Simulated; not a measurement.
Ideal-gas functions of `F[CH2][GaH][F]` at 600 K and 1 bar, from a frequency run at PBE0-D4/def2-TZVP.

Molar mass 122.75 g/mol, point group Cs (symmetry number 1), electronic degeneracy 1, moments of inertia 32.513, 208.019, 237.397 u Å². Harmonic wavenumbers (cm⁻¹, unscaled): 56, 115, 265, 407, 561, 619, 671, 703, 1061, 1241, 1278, 1456, 2029, 3044, 3097.

Use S(trans) = R[1.5 ln M + 2.5 ln T − 1.1517]; rotational temperatures θ = 24.2544 K / I; S(rot) = R[ln(√π/σ · √(T³/θAθBθC)) + 1.5]; for each mode x = 1.438777 ν̃/T, S = R[x/(eˣ − 1) − ln(1 − e⁻ˣ)] and H = RT x/(eˣ − 1); 1 cm⁻¹ = 0.0119627 kJ/mol; R = 8.31446 J/(mol·K).

Q: By hand: the entropy, in J/(mol·K).

A: Translation 183.4. Rotation: θ = 0.746, 0.1166, 0.1022 K, giving 116.6. Vibration, mode by mode: 25.01, 19.05, 12.22, 8.84, 6.45, 5.75, 5.20, 4.89, 2.48, 1.77, 1.64, 1.17, 0.38, 0.05, 0.04, in all 95.0. Electronic 0.0. Sum 395.0 J/(mol·K).

Q: By hand: H − E and G − E in kJ/mol, counted from the electronic energy.

A: Zero-point energy ½ × 16603 × 0.0119627 = 99.3; thermal vibration 27.4; translation, rotation and pV give 4 RT = 20.0. H − E = 146.7 kJ/mol, and G − E = 146.7 − 600 × 395.0/1000 = -90.3 kJ/mol.

Vibration gives 24 % of the entropy, 44.1 J/(mol·K) of it from the modes under 150 cm⁻¹: soft modes count most, and the harmonic formula is weakest for them. The sum counts one conformer and one mirror image; others add a mixing term.

Wall times of runs on this molecule (7 atoms): PBE0-D4/def2-TZVP relaxation, 60 s; PBE0-D4/def2-TZVP vibrational analysis, 1.8 min. They ran on 2 threads of Arm Neoverse V1. The hosts were shared with other jobs. The program was a development build.
